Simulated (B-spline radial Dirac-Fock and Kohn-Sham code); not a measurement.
**Subshell photoionisation cross sections of Ac³⁺ against photon energy**

System: the Ac³⁺ ion, configuration [Xe] 4f14 5d10 6s2 6p6.

The computed values come from an atomic code on a B-spline grid: Dirac-Hartree-Slater photoionisation with all multipoles and Dirac-Fock thresholds. Values are in kb; a dash marks an energy below the computed threshold.

```tsv
hν (eV)	2p3/2	4p1/2	4d5/2	5s	5p1/2
896	–	–	366	19.4	15.1
1350	–	27.0	253	11.0	9.92
2680	–	15.8	77.0	3.79	4.14
3000	–	13.8	60.4	3.16	3.52
4680	–	7.36	21.0	1.50	1.76
4790	–	7.09	19.8	1.44	1.69
4860	–	6.93	19.0	1.41	1.65
7950	–	2.94	4.92	0.588	0.683
8110	–	2.83	4.64	0.567	0.658
8500	–	2.59	4.05	0.520	0.601
18100	18.1	0.538	0.370	0.121	0.124
20700	12.5	0.397	0.234	0.0926	0.0910
30800	3.95	0.154	0.0578	0.0405	0.0353
42400	1.52	0.0689	0.0180	0.0203	0.0158
44500	1.31	0.0609	0.0150	0.0182	0.0140
60800	0.499	0.0268	0.00465	0.00905	0.00617
73700	0.273	0.0160	0.00224	0.00581	0.00368
93000	0.131	0.00846	0.000920	0.00336	0.00195
125000	0.0511	0.00373	0.000298	0.00165	0.000861
```

At 125000 eV the multipoles beyond E1 give 40.0 % of 2p3/2, 34.1 % of 4p1/2, 61.1 % of 4d5/2, 16.8 % of 5s, 34.0 % of 5p1/2.

Run: 8.1 s of CPU time on 1 thread of Neoverse-V1 (shared host), peak memory 0.47 GiB.
